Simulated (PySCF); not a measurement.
Species: ZrCpH3, C5H8Zr (singlet state).
Bonds: Zr1–C2, Zr1–C3, Zr1–C4, Zr1–C5, Zr1–C6, C2–C3, C2–C6, C3–C4, C4–C5, C5–C6. Hydrogens: H12, H13, H14 on Zr1; H7 on C2; H8 on C3; H9 on C4; H10 on C5; H11 on C6.

Computed by this run: PBE0-D3(BJ)/def2-SVP geometry optimisation, gas phase, def2 core potentials past Kr in PySCF; density fitting, grid level 1; the optimiser is geomeTRIC in internal coordinates, started from a GFN2-xTB structure with every atom displaced at random (about 0.03 Å).

Step 0: E = -6583.5270 eV
```
atom  x, y, z in Å  |  force x, y, z in eV/Å
Zr1     0.0440   -0.0688   -1.5212   -1.327   1.704   0.138
C2     -1.2071   -0.1077    0.7422    1.780   0.969   0.147
C3     -0.5072    1.1007    0.7340    4.518  -0.307  -0.069
C4      1.0246    0.7816    0.7206   -7.050  -2.944  -0.517
C5      1.0226   -0.6568    0.6945    1.412   1.631   0.883
C6     -0.2855   -1.1580    0.7357   -0.286  -1.891   0.113
H7     -2.2331   -0.1820    0.8978   -2.095  -0.298  -0.104
H8     -0.8068    2.1188    0.8955   -0.718   0.453  -0.256
H9      1.7426    1.4869    0.9181    2.230   1.687   0.037
H10     1.9413   -1.2099    0.8774    0.013  -0.398  -0.421
H11    -0.5545   -2.2273    0.9059    0.253   0.771  -0.477
H12     1.7158   -0.0032   -2.1894    0.684  -0.068  -0.124
H13    -0.9573    1.5469   -2.2018    0.638  -0.937   0.543
H14    -0.9587   -1.4651   -2.1661   -0.053  -0.371   0.107
```

Step 1: E = -6584.3425 eV
```
atom  x, y, z in Å  |  force x, y, z in eV/Å
Zr1     0.0213   -0.0391   -1.4851    0.305  -0.437  -0.037
C2     -1.1888   -0.0822    0.7571   -0.710  -0.172   0.151
C3     -0.4709    1.1220    0.7366    1.481  -0.239   0.027
C4      0.9185    0.7549    0.7072   -0.569   0.595   0.396
C5      1.0284   -0.6536    0.7014    0.202   0.403   0.445
C6     -0.2861   -1.1707    0.7273   -0.140  -0.175   0.189
H7     -2.2720   -0.1572    0.8761    0.025  -0.108  -0.301
H8     -0.7893    2.1573    0.8582   -0.364  -0.170  -0.225
H9      1.6955    1.5025    0.8625    0.327  -0.198  -0.418
H10     1.9606   -1.2103    0.8179   -0.100  -0.033  -0.315
H11    -0.5501   -2.2211    0.8277   -0.083  -0.051  -0.208
H12     1.7733    0.0263   -2.1705   -0.085  -0.070   0.149
H13    -0.8717    1.4047   -2.0437   -0.384   0.746  -0.037
H14    -0.9882   -1.4772   -2.1293    0.095  -0.091   0.185
```

Step 2: E = -6584.4842 eV
```
atom  x, y, z in Å  |  force x, y, z in eV/Å
Zr1     0.0241   -0.0400   -1.4494   -0.320   0.428  -0.584
C2     -1.1986   -0.0915    0.7534   -0.162  -0.168   0.059
C3     -0.4388    1.1007    0.7330   -0.564   0.499   0.128
C4      0.9193    0.7614    0.7086    0.809   0.363   0.450
C5      1.0282   -0.6426    0.7260   -0.007  -0.343   0.154
C6     -0.2898   -1.1804    0.7379    0.113   0.289   0.207
H7     -2.2944   -0.1689    0.8144    0.359   0.037  -0.207
H8     -0.7886    2.1307    0.8096   -0.246  -0.141  -0.168
H9      1.7306    1.5017    0.7935   -0.150  -0.420  -0.297
H10     1.9589   -1.2052    0.7977   -0.025  -0.042  -0.199
H11    -0.5546   -2.2302    0.7955   -0.037  -0.171  -0.102
H12     1.7837    0.0182   -2.1124   -0.069  -0.070   0.158
H13    -0.9210    1.5006   -2.0053    0.189  -0.196   0.224
H14    -0.9785   -1.4984   -2.0593    0.110  -0.063   0.177
```

Step 3: E = -6584.5656 eV
```
atom  x, y, z in Å  |  force x, y, z in eV/Å
Zr1     0.0196   -0.0271   -1.4258   -0.303   0.292  -0.538
C2     -1.2004   -0.0906    0.7477    0.288  -0.023   0.060
C3     -0.4430    1.1101    0.7331   -0.212   0.087   0.105
C4      0.9299    0.7675    0.7189    0.196   0.114   0.258
C5      1.0333   -0.6424    0.7352   -0.289  -0.141   0.079
C6     -0.2881   -1.1769    0.7461    0.117   0.149   0.121
H7     -2.2915   -0.1741    0.7558    0.160   0.046  -0.090
H8     -0.8348    2.1256    0.7628   -0.065  -0.044  -0.069
H9      1.7643    1.4793    0.7386   -0.168  -0.202  -0.127
H10     1.9580   -1.2165    0.7555    0.028  -0.015  -0.083
H11    -0.5564   -2.2313    0.7680    0.011  -0.025  -0.035
H12     1.7726    0.0200   -2.0625    0.086  -0.055   0.091
H13    -0.9146    1.5136   -1.9373    0.100  -0.068   0.123
H14    -0.9683   -1.5010   -1.9930    0.051  -0.115   0.107
```

Q: Estimate the geometry and energy of step 4. (The exact step hangs on the optimiser's Hessian estimate; all steps are aligned on step 3, rigid shifts and turns removed.)

A: E = -6584.5942 eV, largest force 0.302 eV/Å
```
atom  x, y, z in Å  |  force x, y, z in eV/Å
Zr1     0.0110   -0.0148   -1.4197   -0.166   0.087  -0.237
C2     -1.1871   -0.0872    0.7475   -0.003   0.025  -0.002
C3     -0.4446    1.1214    0.7389   -0.134  -0.175   0.030
C4      0.9271    0.7714    0.7313    0.144  -0.062   0.005
C5      1.0274   -0.6414    0.7415   -0.059  -0.079  -0.036
C6     -0.2862   -1.1769    0.7524    0.064   0.066   0.005
H7     -2.2716   -0.1708    0.7138   -0.086   0.029   0.003
H8     -0.8698    2.1224    0.7314    0.058   0.033   0.020
H9      1.7737    1.4554    0.6952   -0.006   0.060   0.009
H10     1.9491   -1.2210    0.7175    0.050   0.041   0.018
H11    -0.5567   -2.2324    0.7459    0.012   0.041   0.025
H12     1.7792    0.0181   -2.0253    0.034  -0.039   0.073
H13    -0.9104    1.5321   -1.8846    0.030   0.018   0.027
H14    -0.9604   -1.5201   -1.9426    0.062  -0.044   0.059
```

The energy changes by -0.0286 eV. The first-order estimate −F·Δx gives -0.0566 eV and the mean of the old and new forces, exact on a quadratic surface, -0.0283 eV. The step makes an angle of 66° with the force vector and moves no atom by more than 0.056 Å.

What follows is the cost of the whole optimisation. Time: 75 s of wall time; peak memory 0.56 GiB. Hardware: an Intel Xeon 6975P-C with one thread, shared host with 192 logical CPUs at a one-minute load of 72.
